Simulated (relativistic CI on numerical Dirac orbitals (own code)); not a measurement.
**Forbidden transitions in Ts69+**

Method of calculation: Dirac-Coulomb-Breit CI, KLI orbitals optimised for each configuration, QED by a radiative potential, unscaled Slater integrals (own radial code, finite nucleus).

CI space (outside the closed core [Ar] 3d10): 4s2 4p6 4d10 4f2, 4s2 4p6 4d9 4f3, 4s2 4p6 4d10 4f 5s, 4s2 4p5 4d10 4f3, 4s2 4p6 4d10 5s2, 4s2 4p6 4d10 4f 5p, 4s2 4p6 4d9 4f2 5s, 4s 4p6 4d10 4f3, 4s2 4p6 4d10 5s 5p, 4s2 4p6 4d9 4f 5s2, 4s2 4p6 4d10 4f 5d, 4s2 4p6 4d9 4f2 5p, 4s2 4p6 4d10 5s 5d, 4s2 4p6 4d10 5p2, 4s2 4p6 4d10 4f 5f, 4s2 4p6 4d9 4f 5s 5p. Levels of other configurations are missing.

| λ vac (nm) | Lower | Upper | Type | A (s⁻¹) | log gf |
| --- | --- | --- | --- | --- | --- |
| 2.8508 | 4s2 4p6 4d10 4f2 1I_6 [7] | 4s2 4p6 4d9 4f3 3K°_8 [83] | M2 | 1.76e+03 | -8.44 |
| 17.036 | 4s2 4p6 4d10 4f2 3P_1 [9] | 4s2 4p6 4d10 4f2 1S_0 [13] | M1 | 3.61e+06 | -4.80 |
| 18.102 | 4s2 4p6 4d10 4f2 3F_3 [6] | 4s2 4p6 4d10 4f2 1D_2 [12] | M1 | 5.59e+05 | -4.86 |
| 18.172 | 4s2 4p6 4d10 4f2 3F_2 [2] | 4s2 4p6 4d10 4f2 3P_1 [9] | M1 | 2.07e+05 | -5.51 |
| 18.861 | 4s2 4p6 4d9 4f3 5L°_8 [32] | 4s2 4p6 4d9 4f3 3K°_8 [117] | M1 | 5.18e+05 | -4.33 |
| 19.336 | 4s2 4p6 4d9 4f3 5K°_7 [37] | 4s2 4p6 4d9 4f3 3K°_8 [117] | M1 | 6.25e+04 | -5.22 |
| 19.640 | 4s2 4p6 4d9 4f3 3M°_9 [40] | 4s2 4p6 4d9 4f3 3L°_9 [128] | M1 | 3.74e+05 | -4.39 |
| 19.766 | 4s2 4p6 4d10 4f2 3F_2 [2] | 4s2 4p6 4d10 4f2 3P_2 [8] | M1 | 1.05e+06 | -4.51 |
| 19.787 | 4s2 4p6 4d9 4f3 3L°_7 [18] | 4s2 4p6 4d9 4f3 3K°_8 [55] | M1 | 1.05e+05 | -4.98 |
| 19.867 | 4s2 4p6 4d10 4f2 3H_5 [4] | 4s2 4p6 4d10 4f2 3F_4 [11] | M1 | 1.31e+05 | -5.16 |
| 20.237 | 4s2 4p6 4d9 4f3 3M°_10 [45] | 4s2 4p6 4d9 4f3 3L°_9 [128] | M1 | 2.04e+05 | -4.62 |
| 20.261 | 4s2 4p6 4d10 4f2 3H_4 [1] | 4s2 4p6 4d10 4f2 3F_3 [6] | M1 | 7.19e+04 | -5.51 |
| 20.341 | 4s2 4p6 4d10 4f2 3H_5 [4] | 4s2 4p6 4d10 4f2 3H_6 [10] | M1 | 2.01e+06 | -3.79 |
| 20.505 | 4s2 4p6 4d10 4f2 3H_4 [1] | 4s2 4p6 4d10 4f2 1G_4 [5] | M1 | 6.31e+05 | -4.45 |
| 20.809 | 4s2 4p6 4d10 4f2 3P_2 [8] | 4s2 4p6 4d10 4f2 1D_2 [12] | M1 | 1.47e+06 | -4.32 |
| 20.876 | 4s2 4p6 4d9 4f3 3M°_9 [40] | 4s2 4p6 4d9 4f3 3K°_8 [117] | M1 | 1.50e+05 | -4.78 |
| 21.010 | 4s2 4p6 4d9 4f3 5H°_5 [30] | 4s2 4p6 4d9 4f3 5H°_6 [102] | M1 | 2.08e+06 | -3.75 |
| 21.018 | 4s2 4p6 4d9 4f3 3M°_10 [45] | 4s2 4p6 4d9 4f3 3N°_11 [120] | M1 | 7.83e+05 | -3.92 |
| 21.043 | 4s2 4p6 4d10 4f2 1G_4 [5] | 4s2 4p6 4d10 4f2 3F_4 [11] | M1 | 1.04e+06 | -4.21 |
| 21.306 | 4s2 4p6 4d10 4f2 3F_3 [6] | 4s2 4p6 4d10 4f2 3F_4 [11] | M1 | 1.23e+06 | -4.12 |
| 21.340 | 4s2 4p6 4d9 4f3 3K°_8 [55] | 4s2 4p6 4d9 4f3 3L°_9 [128] | M1 | 5.24e+05 | -4.17 |
| 21.401 | 4s2 4p6 4d9 4f3 5K°_7 [37] | 4s2 4p6 4d9 4f3 5K°_8 [108] | M1 | 2.58e+06 | -3.52 |
| 21.608 | 4s2 4p6 4d9 4f3 3L°_7 [47] | 4s2 4p6 4d9 4f3 3K°_8 [117] | M1 | 1.09e+06 | -3.89 |
| 21.760 | 4s2 4p6 4d10 4f2 3H_4 [1] | 4s2 4p6 4d10 4f2 3H_5 [4] | M1 | 1.96e+06 | -3.81 |
| 22.210 | 4s2 4p6 4d9 4f3 5L°_8 [32] | 4s2 4p6 4d9 4f3 5L°_9 [104] | M1 | 2.79e+06 | -3.41 |
| 22.899 | 4s2 4p6 4d9 4f3 3M°_9 [40] | 4s2 4p6 4d9 4f3 5L°_10 [111] | M1 | 7.00e+05 | -3.94 |
| 22.925 | 4s2 4p6 4d10 4f2 3P_1 [9] | 4s2 4p6 4d10 4f2 1D_2 [12] | M1 | 4.61e+05 | -4.74 |
| 23.038 | 4s2 4p6 4d10 4f2 3F_2 [2] | 4s2 4p6 4d10 4f2 3F_3 [6] | M1 | 1.30e+06 | -4.14 |
| 23.714 | 4s2 4p6 4d9 4f3 3M°_10 [45] | 4s2 4p6 4d9 4f3 5L°_10 [111] | M1 | 7.96e+05 | -3.85 |
| 24.176 | 4s2 4p6 4d9 4f3 3L°_7 [18] | 4s2 4p6 4d9 4f3 5L°_8 [32] | M1 | 1.95e+06 | -3.54 |
| 25.059 | 4s2 4p6 4d9 4f3 3M°_9 [40] | 4s2 4p6 4d9 4f3 5L°_9 [104] | M1 | 3.40e+05 | -4.22 |
| 25.257 | 4s2 4p6 4d10 4f2 3P_0 [3] | 4s2 4p6 4d10 4f2 3P_1 [9] | M1 | 7.32e+05 | -4.68 |
| 25.419 | 4s2 4p6 4d9 4f3 1L°_8 [63] | 4s2 4p6 4d9 4f3 3K°_8 [117] | M1 | 1.58e+05 | -4.59 |
| 25.686 | 4s2 4p6 4d10 4f2 1I_6 [7] | 4s2 4p6 4d10 4f2 3H_6 [10] | M1 | 3.31e+05 | -4.37 |
| 25.736 | 4s2 4p6 4d9 4f3 3K°_8 [55] | 4s2 4p6 4d9 4f3 5K°_8 [108] | M1 | 2.71e+05 | -4.34 |
| 26.569 | 4s2 4p6 4d9 4f3 3L°_9 [72] | 4s2 4p6 4d9 4f3 3L°_9 [128] | M1 | 3.31e+05 | -4.18 |
| 32.903 | 4s2 4p6 4d9 4f3 3L°_9 [72] | 4s2 4p6 4d9 4f3 5L°_10 [111] | M1 | 3.59e+04 | -4.91 |
| 45.044 | 4s2 4p6 4d9 4f3 5L°_8 [32] | 4s2 4p6 4d9 4f3 3K°_8 [83] | M1 | 1.89e+03 | -6.01 |
| 73.102 | 4s2 4p6 4d9 4f3 5L°_8 [32] | 4s2 4p6 4d9 4f3 1L°_8 [63] | M1 | 1.75e+03 | -5.62 |
| 74.167 | 4s2 4p6 4d9 4f3 3I°_7 [53] | 4s2 4p6 4d9 4f3 3K°_8 [83] | M1 | 2.43e+03 | -5.47 |
| 80.807 | 4s2 4p6 4d9 4f3 5K°_7 [37] | 4s2 4p6 4d9 4f3 1L°_8 [63] | M1 | 4.89e+03 | -5.09 |
| 97.762 | 4s2 4p6 4d10 4f2 3H_5 [4] | 4s2 4p6 4d10 4f2 1I_6 [7] | M1 | 5.66e+03 | -4.98 |
| 108.43 | 4s2 4p6 4d9 4f3 3K°_8 [55] | 4s2 4p6 4d9 4f3 3L°_9 [72] | M1 | 2.88e+03 | -5.02 |
| 127.07 | 4s2 4p6 4d9 4f3 5K°_7 [37] | 4s2 4p6 4d9 4f3 3K°_8 [55] | M1 | 2.76e+03 | -4.94 |
| 195.35 | 4s2 4p6 4d9 4f3 5L°_8 [32] | 4s2 4p6 4d9 4f3 3M°_9 [40] | M1 | 1.47e+03 | -4.80 |

Terms are leading LS components. Brackets give the number of a level in order of energy, since labels repeat. The list gives strong lines, with weight on those to low levels, among the lowest 200 of 1885 levels, so that lines to higher ones, which can be the strongest, are missing. Levels whose partners in the same complex of configurations lie outside the list can be far off, and so can their lines. Rates are taken at the computed energies, electric ones in the length gauge.

At this charge energies of transitions that change n are usually good to better than 1 %, and those within a shell (Δn = 0) to a few per cent.

LS names give the leading component of a level, which can be under half, so a name can repeat, a term be missing and a line seem to break the LS rules.

Time and hardware: the run behind this took 2.3 s of wall time on one thread (processor not recorded).
